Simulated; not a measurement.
The dysprosium ion Dy+, configuration [Xe] 4f9 6s1 6p1 (not the ground configuration). All-electron calculation, scalar-relativistic Kohn-Sham, SCAN, spin-polarised, spherical densities, finite nucleus; open shells are filled with parallel spins first (spin-orbit coupling, left out, can overturn this in heavy ions); meta-GGA in the generalised Kohn-Sham scheme; Fermi nuclear charge, rms radius 5.2218 fm. Program: a radial shooting solver on a logarithmic mesh with Libxc functionals.

Local quantities along the radius. ELF = 1/(1 + alpha^2) is the electron localisation function; alpha = (tau - tau_W)/tau_unif compares the Pauli kinetic energy density with that of the uniform gas (summed over spins); 4 pi r^2 rho is in e/bohr. tau is taken from the large components.

| r (bohr) | ELF | alpha | 4 pi r^2 rho |
|---|---|---|---|
| 0.0008862 | 0.999 | 0.02366 | 3.850 |
| 0.001211 | 0.999 | 0.02435 | 6.376 |
| 0.001654 | 0.999 | 0.02591 | 10.39 |
| 0.00226 | 0.999 | 0.02877 | 16.56 |
| 0.003062 | 0.999 | 0.03354 | 25.37 |
| 0.004184 | 0.998 | 0.04198 | 37.77 |
| 0.005715 | 0.997 | 0.05733 | 53.28 |
| 0.007808 | 0.992 | 0.08753 | 69.90 |
| 0.01058 | 0.978 | 0.1511 | 83.14 |
| 0.01446 | 0.913 | 0.3082 | 88.59 |
| 0.01975 | 0.674 | 0.6956 | 84.26 |
| 0.02698 | 0.366 | 1.316 | 78.32 |
| 0.03686 | 0.382 | 1.273 | 85.71 |
| 0.04996 | 0.644 | 0.7435 | 107.2 |
| 0.06825 | 0.739 | 0.5941 | 117.7 |
| 0.09324 | 0.494 | 1.012 | 99.36 |
| 0.1274 | 0.361 | 1.330 | 89.72 |
| 0.1726 | 0.669 | 0.7038 | 104.4 |
| 0.2358 | 0.682 | 0.6829 | 85.14 |
| 0.3222 | 0.239 | 1.784 | 47.87 |
| 0.4402 | 0.578 | 0.8553 | 52.48 |
| 0.5966 | 0.704 | 0.6489 | 48.18 |
| 0.815 | 0.402 | 1.221 | 24.53 |
| 1.113 | 0.413 | 1.192 | 13.66 |
| 1.521 | 0.610 | 0.8003 | 7.899 |
| 2.061 | 0.315 | 1.474 | 2.870 |
| 2.816 | 0.188 | 2.079 | 0.9943 |
| 3.848 | 0.720 | 0.6232 | 0.6484 |
| 5.256 | 0.585 | 0.8430 | 0.2589 |
| 7.124 | 0.123 | 2.675 | 0.04144 |
| 9.732 | 0.003 | 17.88 | 0.001938 |

On this mesh the ELF has minima near r = 0.031, 0.11, 0.32, 0.96, 2.4 bohr, which separate the shells, and maxima near 0.068 (0.74), 0.20 (0.74), 0.51 (0.72), 1.5 (0.61), 4.5 (0.73).

Self-consistent cycle (total energy in hartree, residual of the potential): 1: -12153.43203, 6e+00; 2: -12156.66984, 3e+00; 3: -12157.54934, 1e+00; 4: -12157.72959, 3e-01; 5: -12157.76177, 1e-01; 6: -12157.76518, 2e-02; 7: -12157.76581, 1e-02; 8: -12157.76599, 4e-03; 9: -12157.76599, 1e-03; 10: -12157.76597, 8e-04; 11: -12157.76597, 7e-04; 12: -12157.76598, 5e-04; 13: -12157.76598, 1e-04; 14: -12157.76598, 9e-05; 15: -12157.76598, 7e-05; 16: -12157.76598, 4e-05; 17: -12157.76598, 3e-06.

Timing: the run behind this took 0.44 s of wall time on one thread (processor not recorded).
